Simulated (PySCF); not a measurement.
PySCF input (M06-2X/def2-TZVPD):

```python
from pyscf import gto, scf, dft

mol = gto.M(
    atom='''
    C    -0.70739095    1.40696469   -0.75268804
    Si    1.05556192    1.43158572   -0.49864700
    C     1.76747712   -0.32945434   -0.28639303
    Si    0.71023101   -1.37926594    0.83735708
    C    -1.03533119   -1.48594922    0.18595908
    Si   -1.83150066    0.24032585   -0.01209568
    H    -1.15015388    2.30109546   -1.19075523
    H     1.81776143    2.08496070   -1.62650309
    H     1.65525996    2.15203299    0.69882349
    H     1.79696846   -0.80931939   -1.27019447
    H     2.79380735   -0.27697961    0.09038840
    H     1.30415977   -2.75111507    1.00276753
    H     0.70627258   -0.80652486    2.21615351
    H    -1.65164609   -2.11126279    0.83957246
    H    -1.00131418   -1.96394689   -0.79860506
    H    -2.39170326    0.48217487    1.38085073
    H    -3.10803381    0.05247888   -0.79636791
    ''',
    basis='def2-tzvpd',
    charge=-1,
    spin=0,
    verbose=4,
)

mf = dft.RKS(mol, xc='m062x').density_fit(auxbasis='def2-universal-jkfit')
mf.grids.level = 4
mf.conv_tol = 1e-9
mf.max_cycle = 100
mf.max_memory = 1500
mf.kernel()
if not mf.converged:
    mf = mf.newton()
    mf.kernel(mf.make_rdm1())
mf.analyze()
```

End of the output:

```
Extra cycle  E= -989.40918088928  delta_E= -7.28e-12  |g|= 1.17e-06  |ddm|= 2.24e-05
converged SCF energy = -989.40918088928
**** SCF Summaries ****
Total Energy =                        -989.409180889280265
Nuclear Repulsion Energy =             437.655139891343083
One-electron Energy =                -2248.821754092489755
Two-electron Energy =                  821.757433311866521
Two-electron Coulomb Energy =          905.134335734448655
DFT Exchange-Correlation Energy =      -83.376902422582177
HOMO-LUMO gap [eV] =                     4.855149629650274
**** MO energy ****
MO #1   energy= -66.8533484263369  occ= 2
MO #2   energy= -66.8216889900818  occ= 2
MO #3   energy= -66.821688254245   occ= 2
MO #4   energy= -10.3592424456741  occ= 2
MO #5   energy= -10.359235770496   occ= 2
MO #6   energy= -10.292883446935   occ= 2
MO #7   energy= -5.39326053585767  occ= 2
MO #8   energy= -5.35970240423316  occ= 2
MO #9   energy= -5.35969926422332  occ= 2
MO #10  energy= -3.70398001528907  occ= 2
MO #11  energy= -3.70360064424518  occ= 2
MO #12  energy= -3.70328197650885  occ= 2
MO #13  energy= -3.67110946297516  occ= 2
MO #14  energy= -3.6711072448375   occ= 2
MO #15  energy= -3.6705590080058   occ= 2
MO #16  energy= -3.67055148313069  occ= 2
MO #17  energy= -3.66901488699959  occ= 2
MO #18  energy= -3.66900387259109  occ= 2
MO #19  energy= -0.650464409288734 occ= 2
MO #20  energy= -0.615958673211953 occ= 2
MO #21  energy= -0.54821529782728  occ= 2
MO #22  energy= -0.426073969146607 occ= 2
MO #23  energy= -0.404983165171128 occ= 2
MO #24  energy= -0.371441141471678 occ= 2
MO #25  energy= -0.345173895253636 occ= 2
MO #26  energy= -0.323023016751792 occ= 2
MO #27  energy= -0.294643397084894 occ= 2
MO #28  energy= -0.246998279482341 occ= 2
MO #29  energy= -0.246435589827344 occ= 2
MO #30  energy= -0.232159180823198 occ= 2
MO #31  energy= -0.215760814519745 occ= 2
MO #32  energy= -0.207973714734468 occ= 2
MO #33  energy= -0.20080297086686  occ= 2
MO #34  energy= -0.177946382507045 occ= 2
MO #35  energy= -0.171308162127296 occ= 2
MO #36  energy= -0.0572927819773099 occ= 2
MO #37  energy= 0.12113067745551   occ= 0
MO #38  energy= 0.136913848827312  occ= 0
MO #39  energy= 0.137533890087932  occ= 0
MO #40  energy= 0.148288636266975  occ= 0
MO #41  energy= 0.150624663184343  occ= 0
MO #42  energy= 0.162196484444627  occ= 0
MO #43  energy= 0.186033103325608  occ= 0
MO #44  energy= 0.186511292072042  occ= 0
MO #45  energy= 0.189996561867668  occ= 0
MO #46  energy= 0.194807534820362  occ= 0
MO #47  energy= 0.204751374387713  occ= 0
MO #48  energy= 0.205374355050426  occ= 0
MO #49  energy= 0.209958174382599  occ= 0
MO #50  energy= 0.21310019759291   occ= 0
MO #51  energy= 0.234035339074841  occ= 0
MO #52  energy= 0.240886523392025  occ= 0
MO #53  energy= 0.243698661418692  occ= 0
MO #54  energy= 0.248325860731057  occ= 0
MO #55  energy= 0.253222118253013  occ= 0
MO #56  energy= 0.262699580945076  occ= 0
MO #57  energy= 0.269106174334339  occ= 0
MO #58  energy= 0.270410038216719  occ= 0
MO #59  energy= 0.272471663031608  occ= 0
MO #60  energy= 0.272557143647034  occ= 0
MO #61  energy= 0.28631251607768   occ= 0
MO #62  energy= 0.296708864272122  occ= 0
MO #63  energy= 0.297208411058153  occ= 0
MO #64  energy= 0.299321365683421  occ= 0
MO #65  energy= 0.308429223930666  occ= 0
MO #66  energy= 0.30975958054194   occ= 0
MO #67  energy= 0.318820073023015  occ= 0
MO #68  energy= 0.323140152563112  occ= 0
MO #69  energy= 0.327041865246532  occ= 0
MO #70  energy= 0.329491098952443  occ= 0
MO #71  energy= 0.3385847881789    occ= 0
MO #72  energy= 0.34119444690902   occ= 0
MO #73  energy= 0.345430540598719  occ= 0
MO #74  energy= 0.353057935993152  occ= 0
MO #75  energy= 0.35473319993987   occ= 0
MO #76  energy= 0.365084835353404  occ= 0
MO #77  energy= 0.377138886868772  occ= 0
MO #78  energy= 0.38382667752346   occ= 0
MO #79  energy= 0.386485957588727  occ= 0
MO #80  energy= 0.39365399230188   occ= 0
MO #81  energy= 0.404018581738799  occ= 0
MO #82  energy= 0.405085394213039  occ= 0
MO #83  energy= 0.409000060219795  occ= 0
MO #84  energy= 0.412939882337207  occ= 0
MO #85  energy= 0.415566200245894  occ= 0
MO #86  energy= 0.417451015449285  occ= 0
MO #87  energy= 0.42421759183365   occ= 0
MO #88  energy= 0.434912466616754  occ= 0
MO #89  energy= 0.443647927376994  occ= 0
MO #90  energy= 0.445422075464758  occ= 0
MO #91  energy= 0.451308422180797  occ= 0
MO #92  energy= 0.455304702399356  occ= 0
MO #93  energy= 0.462498014208954  occ= 0
MO #94  energy= 0.463191452556966  occ= 0
MO #95  energy= 0.464299048020661  occ= 0
MO #96  energy= 0.466221660853109  occ= 0
MO #97  energy= 0.476491231067475  occ= 0
MO #98  energy= 0.484047436782067  occ= 0
MO #99  energy= 0.488824734024427  occ= 0
MO #100 energy= 0.491753527615136  occ= 0
MO #101 energy= 0.505558004513345  occ= 0
MO #102 energy= 0.509426303512     occ= 0
MO #103 energy= 0.511894125963262  occ= 0
MO #104 energy= 0.517500843073466  occ= 0
MO #105 energy= 0.526577068673295  occ= 0
MO #106 energy= 0.529079735370944  occ= 0
MO #107 energy= 0.538257272986004  occ= 0
[...]
```

It need not be the lowest isomer of its formula. Whether it binds its extra electron was not tested at this geometry.
